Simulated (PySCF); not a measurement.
Al2(mu-F)2(OH)4 (Al₂F₂H₄O₄), SMILES [OH][Al]([OH])[F].[OH][Al]([OH])[F] (of the two monomers; the molecule is their bridged dimer), neutral, multiplicity 1.

Geometry: B3LYP-D3(BJ)/def2-SVP. The isomer is the one that the SMILES or the coordinates give; other isomers of the formula were not compared. Other conformers were not sampled.

Method: PySCF with CAM-B3LYP/def2-TZVP.

Symmetry labels are those of the subgroup C2h that the program uses (full group C2h).

Computed valence orbital energies around the gap with their symmetry:
```tsv
orbital	symmetry	energy (eV)
HOMO−7	Ag	-11.40
HOMO−6	Bu	-11.34
HOMO−5	Ag	-11.31
HOMO−4	Bu	-11.19
HOMO−3	Au	-11.10
HOMO−2	Bg	-10.93
HOMO−1	Au	-10.63
HOMO	Bg	-10.57
LUMO	Ag	0.40
LUMO+1	Bu	1.30
LUMO+2	Bu	1.95
LUMO+3	Au	2.27
```
